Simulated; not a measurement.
`[SiH3]C[SiH2]Br` + `C#[C][GeH2][Cl]` → `[Cl][GeH2][SiH2]Br` + `C#CC[SiH3]`  (redistribution)

Isolated molecules relaxed with PBE0-D4/def2-TZVP; ΔE leaves out vibrations. CCSD(T)/CBS adds triple-zeta CCSD(T) − MP2 to the extrapolated MP2 energy (def2 sets, frozen cores). DFT in def2-TZVPP. B3LYP here is the variant with VWN-RPA as its local correlation; programs differ in this. For Br, Ge outer-core shells are correlated without core-valence functions, which leaves a few kJ/mol of doubt a bond. Scalar relativity is left out up to krypton. One conformer a species, not always the lowest.

`[SiH3]C[SiH2]Br`:

```xyz
11

Si    0.331    1.529    0.545
C    -0.684    0.146   -0.218
Si    0.209   -1.478   -0.328
Br   -1.106   -3.027   -1.244
H     1.560    1.764   -0.257
H    -0.458    2.788    0.592
H     0.733    1.165    1.929
H    -1.595    0.006    0.374
H    -0.994    0.446   -1.224
H     1.413   -1.369   -1.186
H     0.591   -1.972    1.016
```

`C#[C][GeH2][Cl]`:

```xyz
7

C    -1.606    0.972   -0.792
C    -0.657    0.366   -0.366
Ge    0.834   -0.600    0.282
Cl    1.396    0.245    2.178
H    -2.446    1.513   -1.164
H     0.454   -2.061    0.527
H     2.024   -0.435   -0.664
```

`[Cl][GeH2][SiH2]Br`:

Cartesian coordinates in Å:
```
Cl -1.261 2.081 -1.003
Ge -0.758 -0.019 -0.924
Si 0.904 -0.239 0.770
Br -0.002 0.333 2.712
H -2.053 -0.774 -0.594
H -0.252 -0.403 -2.325
H 1.377 -1.643 0.870
H 2.046 0.664 0.494
```

`C#CC[SiH3]`:

Cartesian coordinates in Å:
```
C 0.333 2.188 0.855
C -0.036 1.300 0.135
C -0.449 0.188 -0.690
Si 0.156 -1.452 0.035
H 0.652 2.986 1.483
H -1.541 0.154 -0.774
H -0.053 0.291 -1.705
H -0.411 -1.638 1.394
H 1.639 -1.449 0.109
H -0.291 -2.567 -0.842
```

```csv
level,ΔE (kJ/mol),difference from CCSD(T)/CBS
r2SCAN-D4,29.2,-9.6
B3LYP-D4,25.0,-13.8
ωB97M-V,36.6,-2.2
B3LYP,25.8,-13.0
HF/def2-TZVPP,42.0,3.2
MP2/def2-TZVPP,48.4,9.6
SCS-MP2/def2-TZVPP,48.6,9.8
MP2/def2-QZVPP,45.3,6.5
MP2/CBS(def2),43.2,4.4
CCSD/CBS(def2),38.0,-0.8
CCSD(T)/CBS,38.8,0
```

Largest T1 diagnostic among the species: 0.012.

From PBE to PBE0 (25 % exact exchange), in def2-TZVPP and without D4, ΔE moves by +5.3 kJ/mol.

CCSD(T)/CBS has its own doubt, a few kJ/mol and more with outer-core shells, so smaller differences from it don't rank the levels.

Wall-clock times of runs on species here (7 to 11 atoms): PBE0-D4/def2-TZVPP single point (4 runs), 1.4 to 4 s each; B3LYP-D4/def2-TZVPP single point (4 runs), 2 to 6.5 s each; B97M-V/def2-TZVPP single point (3 runs), 3.1 to 6.5 s each; MP2/def2-QZVPP single point (4 runs), 8.5 to 30 s each; PBE0-D4/def2-TZVP relaxation (4 runs), 9 to 37 s each; PBE0-D4/def2-TZVP vibrational analysis (3 runs), 50 s to 2 min each. They ran on 2 to 4 threads of AMD EPYC 9R14 or Arm Neoverse V1 (where recorded). Some hosts were shared with other jobs. The program was a development build.
